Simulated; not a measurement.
Saddle point of C₂H₆BFO, closed shell (C₂H₆BFO ([CH3][O][B]([CH3])[F]) → CH₂BFO ([F][B]1[CH2][O]1) + CH₄; bonds formed: B1–C4, C2–H5; bonds broken: B1–C2, C4–H5), PBE0-D4/def2-TZVP structure:

```json
{"atom": "B1", "x (Å)": "-0.4984", "y (Å)": "-0.3172", "z (Å)": "0.3509"}
{"atom": "C2", "x (Å)": "1.2416", "y (Å)": "-0.1068", "z (Å)": "0.5688"}
{"atom": "O3", "x (Å)": "-0.8394", "y (Å)": "-1.0503", "z (Å)": "-0.7899"}
{"atom": "C4", "x (Å)": "-1.0969", "y (Å)": "0.3350", "z (Å)": "-0.9877"}
{"atom": "H5", "x (Å)": "0.2454", "y (Å)": "0.6755", "z (Å)": "0.0188"}
{"atom": "F6", "x (Å)": "-1.0935", "y (Å)": "-0.3740", "z (Å)": "1.5640"}
{"atom": "H7", "x (Å)": "1.5908", "y (Å)": "0.6523", "z (Å)": "1.2681"}
{"atom": "H8", "x (Å)": "1.8564", "y (Å)": "-0.1447", "z (Å)": "-0.3287"}
{"atom": "H9", "x (Å)": "1.3002", "y (Å)": "-1.0755", "z (Å)": "1.0715"}
{"atom": "H10", "x (Å)": "-0.5634", "y (Å)": "0.7784", "z (Å)": "-1.8283"}
{"atom": "H11", "x (Å)": "-2.1429", "y (Å)": "0.6273", "z (Å)": "-0.9075"}
```

Energies are electronic, without zero-point energy. Barriers and step energies count from the start structure reached by relaxing down the imaginary mode; all methods use the PBE0-D4 structures, on which another method's saddle can fall below an end. Computed with an electronic-structure code (basis: def2-TZVPP, with def2-QZVPP for the basis limit); correlated methods freeze the cores. B3LYP uses VWN-RPA correlation. Extrapolation: Hartree–Fock as exp(−7.88 √X), correlation as X^−2.97.

| method | barrier (kcal/mol) | step energy (kcal/mol) |
| --- | --- | --- |
| SPW92 | 67.83 | 49.36 |
| PBE-D4 | 71.96 | 42.27 |
| BLYP-D4 | 79.77 | 41.65 |
| r2SCAN-D4 | ? | 44.78 |
| B97M-V | 79.90 | 43.48 |
| PBE0-D4 | 77.73 | 45.92 |
| B3LYP-D4 | ? | 44.89 |
| r2SCAN0-D4 | 80.92 | 47.36 |
| BHLYP-D4 | 91.48 | 49.12 |
| CAM-B3LYP-D4 | 86.02 | 47.08 |
| wB97X-V | 83.24 | 45.90 |
| wB97M-V | 82.67 | 45.32 |
| B2PLYP | 84.59 | 44.61 |
| PBE-QIDH | ? | 47.43 |
| RPA on PBE | 82.99 | 43.15 |
| HF | 105.97 | 49.63 |
| MP2 | 81.14 | 44.60 |
| CCSD | 87.58 | 46.20 |
| CCSD(T) | 84.00 | 45.15 |

Question: Fill in the withheld barriers. (Judge from chemistry; the value comes from the calculation.)

Answer: The calculation gives: PBE-QIDH 81.91; r2SCAN-D4 76.86; B3LYP-D4 83.91 kcal/mol. Each is the energy of the saddle less that of the start structure, by the same method.

For comparison, the barrier by CCSD(T) at an estimated basis limit (MP2 extrapolated from triple and quadruple zeta, plus CCSD(T) − MP2 in triple zeta) is 84.27 kcal/mol.

The T1 diagnostic stays at or below 0.014.

Labels in which every atom is bracketed show which atoms are joined, not bond orders.

For scale, one of the runs: CCSD(T)/def2-TZVPP, 239 basis functions, launched by `dft run in.yaml --threads 4 --pin off --events-out ev --progress --plain --max-ram 9574MiB`. Hardware: 4 CPU threads of an Arm Neoverse V1, shared host. Wall time 2.2 min; peak host memory 5 GiB.
